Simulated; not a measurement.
Values are calculated unless marked as measured or tabulated.
Species: Ac18+. Configuration: [Xe] 4f14 5d3. Level of theory: Dirac Kohn-Sham, BP86, spin-unpolarised, spherical densities, finite nucleus; open shells fill j = l - 1/2 first; Fermi nuclear charge, rms radius 5.6697 fm (a radial shooting solver on a logarithmic mesh with Libxc functionals).

Spin-orbit splittings of the eigenvalues, e(l+1/2) - e(l-1/2), with zeta = 2 splitting/(2l+1) and mean radii in bohr:

shell	occ.	splitting (eV)	zeta (eV)	<r> j=l-1/2	<r> j=l+1/2
2p	6	3251	2167	0.04832	0.05814
3p	6	743.0	495.4	0.1454	0.1631
3d	10	153.4	61.37	0.1409	0.1462
4p	6	191.4	127.6	0.3356	0.3709
4d	10	35.69	14.28	0.3688	0.3795
4f	14	9.107	2.602	0.3709	0.3761
5p	6	48.96	32.64	0.7132	0.7756
5d	3	8.406	3.363	0.8361	0.8539

Run time: the calculation behind this needed 0.11 s of wall time on one thread (processor not recorded).
